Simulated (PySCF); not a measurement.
# What moves σ(Ga)?

GIAO PBE0/pcSseg-1 on PBE0-D3(BJ)/def2-SVP geometries (PySCF 2.14.0 with density-fitted response routines, gas phase, non-relativistic):

| SMILES | Hirshfeld charge (e) of Ga | σ(Ga) (ppm) |
| --- | --- | --- |
| C[NH][Ga]1[CH2]CC[CH2]1 | 0.466 | 1155.1 |
| c1cs[c]([Ga]2[CH2]CC[CH2]2)c1 | 0.455 | 1060.6 |
| [F][Ga]1[CH2]CC[CH2]1 | 0.568 | 1197.0 |
| c1co[c]([Ga]2[CH2]CC[CH2]2)c1 | 0.462 | 1073.6 |
| [GeH3][O][Ga]1[CH2]CC[CH2]1 | 0.525 | 1171.7 |
| [SiH3][NH][Ga]1[CH2]CC[CH2]1 | 0.491 | 1125.7 |
| c1cc[n]([Ga]2[CH2]CC[CH2]2)c1 | 0.526 | 1146.4 |
| [SiH3][S][Ga]1[CH2]CC[CH2]1 | 0.433 | 1032.8 |

Q: Fit σ(Ga) as a line in the Hirshfeld charge of Ga. How well does it hold?

A: σ = 567.1 + 1127.5 x, with x in e; correlation +0.88, rms deviation 26.2 ppm, largest 62.6 ppm at `C[NH][Ga]1[CH2]CC[CH2]1`. A charge says how many electrons sit at the atom, not how easily they circulate, so such a line holds only within like compounds.

Q: A further member, `[Cl][Ga]1[CH2]CC[CH2]1`, has x = 0.479. What does the line predict, and what does the calculation give?

A: The line gives 1107.2 ppm; the calculation 1083.3 ppm, a difference of -23.9 ppm, within the usual scatter of the fit.

Spin–orbit effects of the fourth-row atoms are absent.

Cost: 9 timed runs behind this (PBE0/pcSseg-1 NMR shielding; inputs of 14 to 22 atoms) took 18 s to 2.1 min of wall time each (median 52 s), on one thread of various Arm Neoverse processors. The hosts were shared with other jobs.
